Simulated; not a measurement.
C3H7NSi can be A, `C[SiH2]C1=NC1`, or B, `NC#CC[SiH3]`.

Gas-phase electronic energies from the program, PBE0-D4/def2-TZVP geometries. CCSD(T)/CBS adds triple-zeta CCSD(T) − MP2 to the extrapolated MP2 energy (def2 sets, frozen cores). Functionals use def2-TZVPP. B3LYP here is the variant with VWN-RPA as its local correlation; programs differ in this. One conformer a species, not always the lowest.

Task: Which is lower in electronic energy at CCSD(T)/CBS, and by how much? (Best estimate.)

Result: Computed: A, by 6.6 kcal/mol.

Task: Give E(B) − E(A) in kcal/mol with CCSD(T)/def2-SVP, PBE-D4, BLYP-D4, r2SCAN-D4, B3LYP-D4, HF/def2-TZVPP, CCSD(T)/def2-TZVPP. (Estimate.)

Result: Computed: CCSD(T)/def2-SVP 7.7, PBE-D4 7.2, BLYP-D4 4.8, r2SCAN-D4 7.4, B3LYP-D4 4.2, HF/def2-TZVPP 1.8, CCSD(T)/def2-TZVPP 7.6. None reverses the order clearly.

Task: Does the order hold for the free energy at 298.15 K (harmonic terms from PBE0-D4)? (Best estimate.)

Result: The calculation gave: Yes: G(B) − G(A) = +5.6 kcal/mol, for one conformer each.

Largest T1 diagnostic: 0.012.

Leaving LDA and LC-ωPBE aside and taking each functional with its dispersion term where it has one, the values, not all of them listed here, spread over 5.4 kcal/mol, from BHLYP-D4 to revPBE-D4. LDA lies −3.9 kcal/mol from PBE without D4. In def2-TZVPP, CCSD(T) changes the Hartree–Fock value by +5.7 kcal/mol (the triples alone add +1.0 kcal/mol) and MP2 changes it by +4.9 kcal/mol.

Wall times of runs on species here (12 atoms): revPBE-D4/def2-TZVPP single point (2 runs), 1.9 s each; PBE0-D4/def2-TZVPP single point (2 runs), 2.5 to 2.7 s each; B3LYP-D4/def2-TZVPP single point (2 runs), 3.8 to 4.2 s each; PBE0-D4/def2-TZVP vibrational analysis (2 runs), 2.2 to 2.5 min each. They ran on 4 threads of AMD EPYC 7B13 or Arm Neoverse V2. The hosts were shared, and the program was a development build.
